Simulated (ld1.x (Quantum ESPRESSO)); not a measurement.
**Tl TM: all-electron and pseudo phase curves**

```json
{"Element": "Tl (Z = 81)", "Generator": "ld1.x (Quantum ESPRESSO) 7.5", "Type": "norm-conserving Troullier–Martins (Kleinman–Bylander form)", "Functional": "PBEsol", "Relativity": "non-relativistic", "Frozen core": "[Xe] 4f14 5d10", "Valence charge": "3", "Reference configuration": "6s2 6p1", "Partial waves": "6s (bound): rc 2.55 bohr; 6p (bound): rc 3.10 bohr; 6d channel at -0.05 Ry: rc 3.05 bohr", "Local potential": "the d channel", "Core correction": "none"}
```

The phase is arctan(r·u′/u) with u = r·R(r), unwrapped; energies in Ry, scanned from -3 to 5 Ry. A pole is an energy at which the radial function vanishes at the test radius. The pseudo phase is shifted by a multiple of π to meet the all-electron one at the reference energy, and phase errors are pseudo minus all-electron; the curves can meet again beyond the range given. Levels narrower than the energy grid can be missing from the lists of poles.

```csv
channel,radius (bohr),reference energy (Ry),"poles, all-electron","poles, pseudo",unbroken range about the reference energy with phases within 0.05 rad,phase error 1 Ry above the reference energy (rad)
s,3.36,-0.55,0.10,"0.09, 1.56",below 0.6,-0.022
p,3.36,-0.19,0.90,1.01,below 1.7,+0.018
d,3.36,-0.05,"-1.31, 2.52","0.80, 4.39",-1.1 to 0.3,-1.119
```

Note: ghost states, extra bound levels that the all-electron valence spectrum of the same l lacks: s at -222.4 eV, p at -88.3 eV. A true bound ghost makes a file unfit for plane-wave use.

Phases in the s channel:

```csv
E (Ry),all-electron,pseudo
-3.00,1.373,1.375
-2.76,1.361,1.363
-2.52,1.346,1.349
-2.28,1.327,1.330
-2.04,1.303,1.306
-1.80,1.270,1.274
-1.56,1.220,1.224
-1.32,1.136,1.141
-1.08,0.960,0.965
-0.84,0.426,0.432
-0.60,-0.792,-0.792
-0.36,-1.309,-1.308
-0.12,-1.486,-1.486
0.12,-1.576,-1.581
0.36,-1.637,-1.653
0.60,-1.687,-1.731
0.84,-1.735,-1.890
1.08,-1.788,-3.417
1.32,-1.854,-4.577
1.56,-1.950,-4.711
1.80,-2.114,-4.772
2.04,-2.451,-4.814
2.28,-3.165,-4.851
2.52,-3.888,-4.888
2.76,-4.231,-4.930
3.00,-4.395,-4.980
3.24,-4.487,-5.046
3.48,-4.547,-5.141
3.72,-4.589,-5.292
3.96,-4.621,-5.560
4.20,-4.646,-6.047
4.44,-4.667,-6.674
4.68,-4.686,-7.109
4.92,-4.702,-7.343
```

Run time: the run behind this needed 3.8 s on one thread (processor not recorded).
